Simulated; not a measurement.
Correlation energies from several functionals, in hartree. Species: Fr [Rn] 7s1; Cn [Rn] 5f14 6d10 7s2; Gd3+ [Xe] 4f7. All-electron calculation, non-relativistic Kohn-Sham, PBE, spin-polarised, spherical densities, point nucleus. Program: a radial shooting solver on a logarithmic mesh with Libxc functionals. Every spin shell is full or empty, so the densities are truly spherical. Functionals are evaluated on that one density, not self-consistently.

PW92: Fr -9.0781; Cn -12.205; Gd3+ -6.1721
Chachiyo: Fr -8.9815; Cn -12.085; Gd3+ -6.0901
LYP: Fr -4.7038; Cn -6.2578; Gd3+ -3.2249
PW91: Fr -5.7561; Cn -7.9250; Gd3+ -3.7955
AM05: Fr -8.5643; Cn -11.581; Gd3+ -5.7852
revTPSS: Fr -5.4103; Cn -7.4677; Gd3+ -3.5544
r2SCAN: Fr -5.4187; Cn -7.4756; Gd3+ -3.5618
B95: Fr -6.6749; Cn -9.2860; Gd3+ -4.3615

Timing: 3 timed runs behind this took 0.38 to 0.54 s of wall time each, on one thread (processor not recorded).
